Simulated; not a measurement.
Charge is removed step by step from the 4s level of Md61+, starting from [Kr] 4d4. Method: scalar-relativistic Kohn-Sham, LDA (Slater exchange, Perdew-Wang correlation), spin-unpolarised, spherical densities, finite nucleus; Fermi nuclear charge, rms radius 5.89 fm (estimated from 0.836 A^(1/3) + 0.57 fm); computed with a radial shooting solver on a logarithmic mesh with Libxc functionals.

removed (e)  E - E(0) (eV)  eigenvalue (eV)  E minus straight line (eV)
0                    0.000          -5032.1                       0.000
0.1                 503.23          -5041.1                      -4.079
0.2                 1007.4          -5050.2                      -7.253
0.3                 1512.4          -5059.2                      -9.521
0.4                 2018.3          -5068.3                     -10.882
0.5                 2525.2          -5077.3                     -11.337
0.6                 3032.9          -5086.4                     -10.885
0.7                 3541.6          -5095.5                      -9.526
0.8                 4051.2          -5104.5                      -7.259
0.9                 4561.7          -5113.6                      -4.083
1                   5073.0          -5122.7                       0.000

Removing the whole electron costs 5073.0 eV by Delta-SCF, against 5032.1 eV from minus the eigenvalue at the starting occupation. Slater's transition state (half an electron removed) gives 5077.3 eV. Integrating minus the eigenvalue over the occupation (Janak's theorem) gives 5077.3 eV. In this scalar-relativistic scheme the density is built from large components alone, so the theorem holds only approximately. The mean slope of the eigenvalue, de/dn, is 90.6 eV per electron.

Time and hardware: 11 timed runs behind this needed 0.07 to 0.08 s of wall time each (median 0.08 s), on one thread (processor not recorded).
